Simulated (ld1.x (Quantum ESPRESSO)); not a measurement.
## Scattering properties, TM potential for Ru (Z = 44)

* Element: Ru
* Generator: ld1.x (Quantum ESPRESSO) 7.5
* Type: norm-conserving Troullier–Martins (Kleinman–Bylander form)
* Functional: PBEsol
* Relativity: fully relativistic
* Frozen core: [Ar] 3d10 4s2
* Valence charge: 14
* Reference configuration: 4p6 4d7.5 5s0.5 5p0
* Partial waves: 4p (bound): rc 1.85 bohr; 4d (bound): rc 2.20 bohr; 5s (bound): rc 2.75 bohr
* Local potential: the s channel
* Core correction: none

Open shells are filled in proportion to 2j + 1 (rel_dist='average').

The phase is arctan(r·u′/u) with u = r·R(r), unwrapped; energies in Ry, scanned from -5 to 5 Ry. A pole is an energy at which the radial function vanishes at the test radius. The pseudo phase is shifted by a multiple of π to meet the all-electron one at the reference energy, and phase errors are pseudo minus all-electron; the curves can meet again beyond the range given. Levels narrower than the energy grid can be missing from the lists of poles.

```csv
channel,radius (bohr),reference energy (Ry),"poles, all-electron","poles, pseudo",unbroken range about the reference energy with phases within 0.05 rad,phase error 1 Ry above the reference energy (rad)
s,3.00,-0.28,1.25,1.17,below 2.1,-0.009
p1/2,3.00,-3.47,"-3.46, 2.16","-3.46, 3.35",below -0.7,+0.003
p3/2,3.00,-3.23,"-3.21, 2.29","-3.21, 3.44",below -0.6,+0.004
d3/2,3.00,-0.32,"-0.11, 4.14",-0.11,below 0.8,+0.036
d5/2,3.00,-0.29,"-0.08, 4.17",-0.08,below 0.8,+0.036
```

Phases in the d3/2 channel:

```
E (Ry)  all-electron  pseudo
 -5.00         1.423   1.423
 -4.74         1.419   1.419
 -4.48         1.415   1.415
 -4.22         1.410   1.410
 -3.96         1.405   1.405
 -3.70         1.399   1.399
 -3.44         1.393   1.393
 -3.18         1.386   1.386
 -2.92         1.377   1.378
 -2.66         1.368   1.369
 -2.40         1.357   1.358
 -2.14         1.344   1.345
 -1.88         1.328   1.330
 -1.62         1.307   1.309
 -1.36         1.278   1.281
 -1.10         1.233   1.238
 -0.84         1.148   1.154
 -0.58         0.869   0.880
 -0.32        -1.054  -1.054
 -0.06        -1.619  -1.612
  0.20        -1.754  -1.741
  0.46        -1.841  -1.818
  0.72        -1.929  -1.890
  0.98        -2.048  -1.975
  1.24        -2.244  -2.095
  1.50        -2.626  -2.288
  1.76        -3.317  -2.636
  2.02        -3.935  -3.216
  2.28        -4.250  -3.790
  2.54        -4.412  -4.129
  2.80        -4.508  -4.315
  3.06        -4.571  -4.426
  3.32        -4.618  -4.498
  3.58        -4.654  -4.550
  3.84        -4.683  -4.589
  4.10        -4.709  -4.619
  4.36        -4.732  -4.644
  4.62        -4.755  -4.665
  4.88        -4.777  -4.684
```

Cost: the run behind this took 4.2 s on one thread (processor not recorded).
